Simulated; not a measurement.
Reaction (ligand exchange at the Si–C bond): `FCC[SiH2]Cl` + `N[SiH2]N` → `N[SiH2]N[SiH2]Cl` + `CCF`

Gas-phase electronic energies from the program, PBE0-D4/def2-TZVP geometries. CCSD(T)/CBS adds triple-zeta CCSD(T) − MP2 to the extrapolated MP2 energy (def2 sets, frozen cores). This one scheme is used for every species. Functionals use def2-TZVPP. Each species was taken in one conformer, which may not be the lowest.

CCSD(T)/CBS gives -77.3 kJ/mol.

Q: Another level gave -75.8 kJ/mol. Which?
A. PBE/def2-TZVPP
B. SCS-MP2/def2-TZVPP
C. HF/def2-TZVPP
D. r2SCAN/def2-TZVPP

A: D. r2SCAN -75.8, PBE -70.6, SCS-MP2/def2-TZVPP -80.4, HF/def2-TZVPP -86.5 kJ/mol.

Largest T1 diagnostic among the species: 0.010.

In def2-TZVPP, CCSD(T) changes the Hartree–Fock value by +8.8 kJ/mol (the triples alone add +0.7 kJ/mol) and MP2 changes it by +7.5 kJ/mol.

CCSD(T)/CBS has its own doubt, a few kJ/mol and more with outer-core shells, so smaller differences from it don't rank the levels.

Wall-clock times of runs on species here: CCSD(T)/def2-TZVPP single point (4 runs), 3.8 s to 4.9 min each. They ran on 2 to 4 threads of various AMD EPYC and Arm Neoverse processors (where recorded), plus one NVIDIA H100 GPU for one of the runs. Some shared hosts and GPUs; development build.
